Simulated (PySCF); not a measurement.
**Finite-field polarisability of Po⁺ (polonium, charge +1)**

[Xe] 4f14 5d10 6s2 6p3, high-spin 4S determinant. Computed with PySCF 2.14 in aug-cc-pwCVDZ-PP with ECP60MDF (6s5p4d1f, 48 functions), with scalar relativity through the core potential. Frozen: 5s2 5p6 5d10. Energy changes in a uniform field (μhartree):

```tsv
axis	F (au)	HF	MP2	CCSD	CCSD(T)
x	0.0028	-100.093	-99.091	-98.983	-99.058
x	0.0056	-400.458	-396.453	-396.024	-396.324
```

Problem. Derive α along x at CCSD(T) from the two fields.

Solution. With ΔE = −αF²/2 − γF⁴/24, α = −(16 ΔE(F) − ΔE(2F))/(6F²) = 25.27 bohr³.

Problem. And the mean polarisability at each level?

Solution. HF 25.53, MP2 25.28, CCSD 25.25, CCSD(T) 25.27 bohr³.

Spin-orbit coupling is strong in this species (close to jj coupling), so the high-spin LS determinant is a model state, not a physical level.

A double-zeta set is small for polarisabilities.
